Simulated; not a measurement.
Reactions of CH8AlClSi2 (`[AlH2][SiH]([SiH3])CCl`).

Computed with an electronic-structure code on PBE0-D4/def2-TZVP structures; ΔE is electronic, products minus reactants. CBS: MP2 limit from def2 TZ/QZ plus the TZ coupled-cluster correction, frozen cores. This one scheme is used for every species. Functionals use def2-TZVPP. def2 core potentials past Kr. For Sn outer-core shells are correlated without core-valence functions, which leaves a few kJ/mol of doubt a bond. Each species was taken in one conformer, which may not be the lowest. Close contacts that the SMILES don't draw, and that count in the energies: Cl···Al 2.56 Å in `[AlH2][SiH]([SiH3])CCl`; S···Al 2.52 Å in `[AlH2][SiH2]CS[SiH3]`.

```json
{"reaction": "`[AlH2][SiH]([SiH3])CCl` + `OC=C(F)F` → `FC(F)=[CH][AlH2]` + `O[SiH]([SiH3])CCl`", "CCSD/CBS(def2) (eV)": "-2.07", "PBE-D4 (eV)": "-1.67", "ωB97M-V (eV)": "-2.02", "PBE0-D4 (eV)": "-1.76", "CCSD(T)/CBS(def2) (eV)": "-2.02"}
{"reaction": "`[AlH2][SiH]([SiH3])CCl` + `NB(O)F` → `OB(F)[NH][AlH2]` + `[SiH3][SiH2]CCl`", "CCSD/CBS(def2) (eV)": "-0.81", "PBE-D4 (eV)": "-0.54", "ωB97M-V (eV)": "-0.78", "PBE0-D4 (eV)": "-0.58", "CCSD(T)/CBS(def2) (eV)": "-0.76"}
{"reaction": "`[AlH2][SiH]([SiH3])CCl` + CH₃OH → `C[O][AlH2]` + `[SiH3][SiH2]CCl`", "CCSD/CBS(def2) (eV)": "-1.17", "PBE-D4 (eV)": "-0.89", "ωB97M-V (eV)": "-1.14", "PBE0-D4 (eV)": "-0.93", "CCSD(T)/CBS(def2) (eV)": "-1.11"}
{"reaction": "`[AlH2][SiH]([SiH3])CCl` + `BOC` → `[AlH2][SiH2][SiH3]` + `COBCCl`", "CCSD/CBS(def2) (eV)": "-0.03", "PBE-D4 (eV)": "0.03", "ωB97M-V (eV)": "0.04", "PBE0-D4 (eV)": "0.01", "CCSD(T)/CBS(def2) (eV)": "0.01"}
{"reaction": "`[AlH2][SiH]([SiH3])CCl` + `[NH2][SnH]([OH])[F]` → `N[SiH]([AlH2])[SiH3]` + `[OH][SnH]([F])[CH2]Cl`", "CCSD/CBS(def2) (eV)": "0.13", "PBE-D4 (eV)": "0.18", "ωB97M-V (eV)": "0.20", "PBE0-D4 (eV)": "0.18", "CCSD(T)/CBS(def2) (eV)": "0.17"}
{"reaction": "`[AlH2][SiH]([SiH3])CCl` + `N[SiH2]CS[SiH3]` → `N[SiH]([SiH3])CCl` + `[AlH2][SiH2]CS[SiH3]`", "CCSD/CBS(def2) (eV)": "-0.05", "PBE-D4 (eV)": "-0.11", "ωB97M-V (eV)": "-0.05", "PBE0-D4 (eV)": "-0.10", "CCSD(T)/CBS(def2) (eV)": "-0.06"}
{"reaction": "`[AlH2][SiH]([SiH3])CCl` + `COBCl` → `[AlH2][SiH]([SiH3])Cl` + `COBCCl`", "CCSD/CBS(def2) (eV)": "0.03", "PBE-D4 (eV)": "0.17", "ωB97M-V (eV)": "0.13", "PBE0-D4 (eV)": "0.14", "CCSD(T)/CBS(def2) (eV)": "0.09"}
```

Largest T1 diagnostic: 0.014, for `BOC`.

Wall times of runs on species here (6 to 14 atoms): PBE-D4/def2-TZVPP single point (20 runs), 0.85 to 4.8 s each on 2 to 4 threads, plus one NVIDIA H100 GPU for one of the runs; B97M-V/def2-TZVPP single point (13 runs), 2.9 to 21 s each on 2 to 4 threads; PBE0-D4/def2-TZVP relaxation (20 runs), 6 s to 3.1 min each on 2 to 4 threads, plus one NVIDIA H100 GPU for one of the runs; CCSD(T)/def2-TZVPP single point (20 runs), 3.8 s to 20 min each on 2 to 4 threads, plus one NVIDIA H100 GPU for one of the runs. They ran on various AMD EPYC, Arm Neoverse and Intel Xeon processors (where recorded). Some hosts and some GPUs were shared, and the program was a development build.
